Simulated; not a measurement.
Values are calculated unless marked as measured or tabulated.
All-electron atom: the titanium ion Ti20+ in [He] (the NIST ground configuration). Level of theory: Dirac Kohn-Sham, revPBE, spin-unpolarised, spherical densities, finite nucleus; Fermi nuclear charge, rms radius 3.5921 fm (a radial shooting solver on a logarithmic mesh with Libxc functionals).

Unscreened Slater integrals over Kohn-Sham orbitals (cm^-1). Large and small components are both included. Empty in this configuration: 2s1/2.

| integral | value |
|---|---|
| F0(1s1/2,1s1/2) | 2995000 |
| F0(1s1/2,2s1/2) | 982580 |
| G0(1s1/2,2s1/2) | 102060 |
| F0(2s1/2,2s1/2) | 701610 |

The run behind this took 0.04 s on one thread (processor not recorded).
